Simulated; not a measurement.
`C[CH](C)[GaH2]` + `CCN` → `CC[NH][GaH2]` + propane at 400 K and 1 bar (ligand exchange at a Ga–C bond).

Calculated with an electronic-structure code (gas phase, PBE0-D4/def2-TZVP geometries, no zero-point term in ΔE). CCSD(T)/CBS adds triple-zeta CCSD(T) − MP2 to the extrapolated MP2 energy (def2 sets, frozen cores). For Ga outer-core shells are correlated without core-valence functions, which leaves a few kJ/mol of doubt a bond. Scalar relativity is left out up to krypton. Each species was taken in one conformer, which may not be the lowest.

```csv
species,CCSD(T)/CBS energy (Eh),H − E (kJ/mol),S (J/(mol·K))
`C[CH](C)[GaH2]`,-2043.49535,310.6,384.2
`CCN`,-135.01652,265.7,294.1
`CC[NH][GaH2]`,-2059.56475,283.7,368.4
`CCC`,-118.98051,294.1,291.8
```

H − E and S are ideal-gas, rigid-rotor, harmonic terms from PBE0-D4/def2-TZVP, for one conformer and one mirror image of each species. 1 Eh = 2625.50 kJ/mol, R = 8.31446 J/(mol·K).

Problem. By hand: ΔE, ΔH, ΔS and ΔG.

Solution. ΔE = (-2059.56475) + (-118.98051) − (-2043.49535) − (-135.01652) = -0.03339 Eh = -87.7 kJ/mol. Δ(H − E) = 283.7 + 294.1 − 310.6 − 265.7 = 1.5, so ΔH = -86.2 kJ/mol. ΔS = 368.4 + 291.8 − 384.2 − 294.1 = -18.1 J/(mol·K). ΔG = -86.2 − 400 × (-18.1)/1000 = -79.0 kJ/mol.

Problem. By hand: the equilibrium constant, and the temperature at which ΔG would vanish if ΔH and ΔS stayed fixed.

Solution. log₁₀ K = −ΔG/(RT ln 10) = 10.3. ΔG = 0 at ΔH/ΔS = 4762 K, far beyond where these terms or the molecules hold.

ΔH outweighs TΔS. A doubt of 5 kJ/mol in ΔE shifts log₁₀ K by 0.7 here. Other conformers and mirror images would add mixing entropy, several J/(mol·K) or more a flexible species. Modes under 60 cm⁻¹, often nearly free rotors, make the harmonic entropy too high. These are equilibria of isolated gas molecules and say nothing of rates. Largest T1 diagnostic: 0.014 (customary marks: 0.02 for closed shells, 0.045 for open ones).

Wall-clock times of runs on species here (10 to 13 atoms): PBE0-D4/def2-TZVP relaxation (4 runs), 7.5 s to 1.8 min each; PBE0-D4/def2-TZVP vibrational analysis (4 runs), 47 s to 5.7 min each. They ran on 2 to 4 threads of Arm Neoverse V2 or Intel Xeon at 2.5 GHz (where recorded). Some hosts were shared with other jobs. The program was a development build.
